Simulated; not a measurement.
Reaction (formal exchange of groups at the Si–C bond): `O[SiH](F)C[SiH3]` + `[OH][GeH]([OH])[OH]` → `[OH][Ge]([OH])([OH])[SiH3]` + `C[SiH](O)F`

Program: an electronic-structure code. Geometries: PBE0-D4/def2-TZVP. ΔE: electronic, gas phase. CCSD(T)/CBS is the MP2 limit (def2-TZVPP, def2-QZVPP) plus CCSD(T) − MP2 in def2-TZVPP, frozen cores. Functionals use def2-TZVPP. B3LYP here is the variant with VWN-RPA as its local correlation; programs differ in this. For Ge outer-core shells are correlated without core-valence functions, which leaves a few kJ/mol of doubt a bond. Scalar relativity is left out up to krypton. Each species was taken in one conformer, which may not be the lowest.

| level | ΔE (kJ/mol) | difference from CCSD(T)/CBS |
| --- | --- | --- |
| PBE-D4 | -26.0 | -11.7 |
| r2SCAN-D4 | -17.8 | -3.5 |
| PBE0-D4 | -20.1 | -5.8 |
| B3LYP-D4 | -20.9 | -6.6 |
| ωB97X-V | -14.4 | -0.1 |
| ωB97M-V | -12.2 | 2.1 |
| B2PLYP | -16.5 | -2.2 |
| PBE | -26.7 | -12.4 |
| r2SCAN | -18.0 | -3.7 |
| PBE0 | -20.6 | -6.3 |
| B3LYP | -22.0 | -7.7 |
| HF/def2-TZVPP | -7.3 | 7.0 |
| MP2/def2-TZVPP | -7.9 | 6.4 |
| SCS-MP2/def2-TZVPP | -7.9 | 6.4 |
| CCSD/def2-TZVPP | -11.3 | 3.0 |
| CCSD(T)/def2-TZVPP | -12.0 | 2.3 |
| HF/def2-QZVPP | -6.3 | 8.0 |
| MP2/def2-QZVPP | -8.9 | 5.4 |
| SCS-MP2/def2-QZVPP | -8.5 | 5.8 |
| HF/CBS(def2) | -6.1 | 8.2 |
| MP2/CBS(def2) | -10.2 | 4.1 |
| CCSD/CBS(def2) | -13.6 | 0.7 |
| CCSD(T)/CBS | -14.3 | 0 |

Largest T1 diagnostic among the species: 0.013.

From PBE to PBE0 (25 % exact exchange), in def2-TZVPP and without D4, ΔE moves by +6.2 kJ/mol.

CCSD(T)/CBS has its own doubt, a few kJ/mol and more with outer-core shells, so smaller differences from it don't rank the levels.

Wall-clock times of runs on species here (8 to 12 atoms): PBE-D4/def2-TZVPP single point (4 runs), 2.4 to 4.1 s each on 2 to 4 threads; B3LYP-D4/def2-TZVPP single point (4 runs), 3.7 to 9 s each on 2 to 4 threads; MP2/def2-QZVPP single point (4 runs), 5 to 50 s each on 2 to 4 threads, plus one NVIDIA H100 GPU for one of the runs; PBE0-D4/def2-TZVP vibrational analysis (2 runs), 1.7 to 1.8 min each on 2 threads. They ran on AMD EPYC 7R13 or Arm Neoverse V1 (where recorded). Some hosts and some GPUs were shared, and the program was a development build.
